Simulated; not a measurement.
Reactions of `CSB(F)[SiH3]`.

Calculated with an electronic-structure code (gas phase, PBE0-D4/def2-TZVP geometries, no zero-point term in ΔE). CCSD(T)/CBS is the MP2 limit (def2-TZVPP, def2-QZVPP) plus CCSD(T) − MP2 in def2-TZVPP, frozen cores. This one scheme is used for every species. DFT in def2-TZVPP. B3LYP here is the variant with VWN-RPA as its local correlation; programs differ in this. def2 core potentials past Kr. For I outer-core shells are correlated without core-valence functions, which leaves a few kJ/mol of doubt a bond. Each species was taken in one conformer, which may not be the lowest.

| reaction | r2SCAN-D4 (kJ/mol) | ωB97X-V (kJ/mol) | B2PLYP (kJ/mol) | B3LYP-D4 (kJ/mol) | CCSD(T)/CBS(def2) (kJ/mol) |
| --- | --- | --- | --- | --- | --- |
| `CSB(F)[SiH3]` + `[CH3][AlH][I]` → `CSB[SiH3]` + `F[CH2][AlH][I]` | 237 | 232 | 234 | 231 | 236 |
| `CSB(F)[SiH3]` + `O[BH][AlH][F]` → `OBB(F)[SiH3]` + `C[S][AlH][F]` | -23 | -24 | -26 | -23 | -24 |
| `CSB(F)[SiH3]` + `CN[SiH](Cl)OC` → `CNB(F)[SiH3]` + `CO[SiH](Cl)SC` | -46 | -48 | -48 | -48 | -47 |
| `CSB(F)[SiH3]` + H₂ → `FB[SiH3]` + CH₃SH | 85 | 70 | 67 | 74 | 74 |
| `CSB(F)[SiH3]` + `FB[SiH2]Cl` → `CSB(F)Cl` + `FB[SiH2][SiH3]` | -28 | -21 | -23 | -21 | -20 |
| `CSB(F)[SiH3]` + `C=C(C)[SiH3]` → `CB(F)[SiH3]` + `C=C([SiH3])SC` | 70 | 71 | 71 | 69 | 71 |

Largest T1 diagnostic: 0.015, for `OBB(F)[SiH3]`.

Wall times of runs on species here: CCSD(T)/def2-TZVPP single point (19 runs), 0.1 s to 8.9 min each. They ran on 2 to 4 threads of various AMD EPYC, Arm Neoverse and Intel Xeon processors (where recorded), plus one NVIDIA H100 GPU for 3 of the runs. Some shared hosts and GPUs; development build.
